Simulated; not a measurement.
Gas-phase electronic energies from the program, PBE0-D4/def2-TZVP geometries. CBS: MP2 limit from def2 TZ/QZ plus the TZ coupled-cluster correction, frozen cores. This one scheme is used for every species. Functionals use def2-TZVPP. Elements past krypton have def2 core potentials. For In outer-core shells are correlated without core-valence functions, which leaves a few kJ/mol of doubt a bond. One conformer a species, not always the lowest.

Reaction (redistribution): `C[CH2][In]([NH2])[SH]` + `F[SiH2][SiH2]Cl` → `C[CH2][In]([NH2])[Cl]` + `F[SiH2][SiH2]S`

`C[CH2][In]([NH2])[SH]`:

Z-matrix (Å, degrees):
```
C
C 1 1.522
H 1 1.095 2 111.3
H 1 1.093 2 111.9 3 -120.0
H 1 1.093 2 111.9 3 120.0
In 2 2.151 1 113.4 3 179.9
H 2 1.093 1 111.3 3 59.3
H 2 1.093 1 111.3 3 -59.2
S 6 2.404 2 118.5 1 0.7
N 6 2.019 2 127.8 1 -173.4
H 9 1.343 6 94.0 2 -177.3
H 10 1.009 6 119.0 2 -163.6
H 10 1.009 6 119.4 2 -24.6
```

`F[SiH2][SiH2]Cl`:

Z-matrix (Å, degrees):
```
Si
Si 1 2.344
F 1 1.606 2 110.1
H 1 1.485 2 110.2 3 119.4
H 1 1.485 2 110.2 3 -119.4
Cl 2 2.065 1 104.9 3 179.9
H 2 1.484 1 112.9 3 62.2
H 2 1.484 1 112.9 3 -62.4
```

`C[CH2][In]([NH2])[Cl]`:

```xyz
12

C     1.687    0.381    1.128
C     0.951    0.594   -0.186
In   -0.965   -0.364   -0.243
N    -2.479   -0.479   -1.553
Cl   -1.644   -1.402    1.763
H     2.650    0.900    1.123
H     1.884   -0.676    1.318
H     1.115    0.753    1.980
H     1.525    0.216   -1.036
H     0.772    1.655   -0.379
H    -3.191   -1.170   -1.371
H    -2.304   -0.409   -2.544
```

`F[SiH2][SiH2]S`:

```xyz
9

F    -0.484   -2.034   -0.550
Si    0.161   -0.690   -1.159
Si    0.429    0.810    0.620
S    -1.431    0.937    1.676
H     1.441   -1.063   -1.816
H    -0.781   -0.154   -2.173
H     0.693    2.183    0.116
H     1.552    0.404    1.508
H    -1.581   -0.395    1.777
```

```
             level  ΔE (kJ/mol)  difference from CCSD(T)/CBS
         r2SCAN-D4         -6.4                         -3.8
            B2PLYP         -2.8                         -0.2
               PBE         -5.1                         -2.5
            r2SCAN         -6.2                         -3.6
              PBE0         -5.0                         -2.4
     HF/def2-TZVPP         -4.7                         -2.1
SCS-MP2/def2-TZVPP         -1.0                          1.6
     HF/def2-QZVPP         -4.3                         -1.7
     MP2/CBS(def2)         -1.0                          1.6
    CCSD/CBS(def2)         -2.6                          0.0
       CCSD(T)/CBS         -2.6                            0
```

Largest T1 diagnostic among the species: 0.013.

CCSD(T)/CBS has its own doubt, a few kJ/mol and more with outer-core shells, so smaller differences from it don't rank the levels.

Wall times of runs on species here (8 to 13 atoms): PBE0-D4/def2-TZVPP single point (4 runs), 3.2 to 23 s each on 2 threads, plus one NVIDIA H100 GPU for 2 of the runs; r2SCAN-D4/def2-TZVPP single point (4 runs), 4.5 to 25 s each on 2 threads, plus one NVIDIA H100 GPU for 2 of the runs; CCSD(T)/def2-TZVPP single point (4 runs), 11 s to 1.9 min each on 2 threads, plus one NVIDIA H100 GPU for 3 of the runs; MP2/def2-QZVPP single point (3 runs), 7 to 26 s each on 2 threads, plus one NVIDIA H100 GPU for 2 of the runs; PBE0-D4/def2-TZVP relaxation (4 runs), 37 s to 3.7 min each on 2 threads, plus one NVIDIA H100 GPU for 2 of the runs; PBE0-D4/def2-TZVP vibrational analysis, 2.8 min on 2 threads. They ran on AMD EPYC 7R13 or Arm Neoverse V1. The hosts and some GPUs were shared, and the program was a development build.
